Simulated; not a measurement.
Es3+, 96 electrons, occupied as [Rn] 5f10.

All-electron calculation, non-relativistic Kohn-Sham, r2SCAN, spin-polarised, spherical densities, point nucleus; open shells are filled with parallel spins first (spin-orbit coupling, left out, can overturn this in heavy ions); meta-GGA in the generalised Kohn-Sham scheme; relativity is left out, which matters for an element this heavy. Program: a radial shooting solver on a logarithmic mesh with Libxc functionals.

Energy parts (eV):
part                       energy
total                  -831267.64
kinetic                 831113.57
electron-nucleus      -1969865.77
Hartree                 320850.47
exchange-correlation    -13365.92

Orbitals (lengths in bohr, moments of r in powers of bohr; <r^-3> diverges for s and p1/2):
orbital	occ.	eigenvalue (eV)	<r^-3>
1s up	1	-117122.6	-
1s down	1	-117122.6	-
2s up	1	-20674.35	-
2s down	1	-20674.32	-
2p up	3	-20046.63	35380
2p down	3	-20046.61	35380
3s up	1	-5366.781	-
3s down	1	-5365.558	-
3p up	3	-5055.420	8152
3p down	3	-5054.320	8153
3d up	5	-4474.285	1492
3d down	5	-4473.518	1493
4s up	1	-1430.905	-
4s down	1	-1430.747	-
4p up	3	-1282.633	2190
4p down	3	-1282.414	2189
4d up	5	-1005.677	371.7
4d down	5	-1005.294	371.5
4f up	7	-620.3319	99.58
4f down	7	-619.5232	99.54
5s up	1	-337.5611	-
5s down	1	-334.1691	-
5p up	3	-277.1776	545.7
5p down	3	-273.6456	549.6
5d up	5	-170.0687	79.44
5d down	5	-166.3153	80.00
6s up	1	-67.3203	-
6s down	1	-65.5201	-
6p up	3	-49.9339	87.35
6p down	3	-48.6014	82.22
5f up	7	-43.7000	12.66
5f down	3	-40.1549	12.48
6d up	0	-24.3776	7.886
6d down	0	-23.7137	7.454
7s up	0	-19.1895	-
7s down	0	-18.6547	-

The highest occupied level is 5f down at -40.155 eV. Virial ratio -V/T = 2.00019. The spin density at the nucleus is 0.831 e/bohr^3 (1s 0.000, 2s -0.296, 3s -1.408, 4s 0.756, 5s -4.029, 6s 5.808). Spin moment in Bohr magnetons: 4.

Time and hardware: the run behind this took 0.27 s of wall time on one thread of AMD EPYC 7R43. The host was shared with other jobs.
